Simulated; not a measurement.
Values are calculated unless marked as measured or tabulated.
Cm73+, 23 electrons, occupied as [Ar] 3d5 (the NIST ground configuration). Level of theory: Dirac Kohn-Sham, PBEsol, spin-unpolarised, spherical densities, finite nucleus; open shells are shared between the two j in proportion to 2j + 1; Fermi nuclear charge, rms radius 5.8153 fm (a radial shooting solver on a logarithmic mesh with Libxc functionals).

Normalised radial functions P(r) = r R(r) (large component), r in bohr:

r,3d5/2
0.0005213,0.0000
0.0006575,0.0000
0.0008291,0.0000
0.001046,0.0001
0.001319,0.0002
0.001676,0.0003
0.002114,0.0007
0.002666,0.0013
0.003362,0.0024
0.00424,0.0047
0.005348,0.0089
0.006744,0.0167
0.008505,0.0312
0.01073,0.0573
0.01363,0.1056
0.0172,0.1866
0.02169,0.3206
0.02735,0.5327
0.03449,0.8485
0.04349,1.2825
0.05485,1.8163
0.06917,2.3729
0.08724,2.8056
0.1109,2.9270
0.1399,2.6037
0.1764,1.9069
0.2224,1.0942
0.2805,0.4619
0.3538,0.1323
0.4461,0.0232
0.5626,0.0022
0.7096,0.0001

3d5/2: eigenvalue -9103.1 eV, 0 radial nodes, <r> = 0.125 bohr, 90 % of the charge inside 0.191 bohr.

Time and hardware: the calculation behind this took 0.09 s on one thread (processor not recorded).
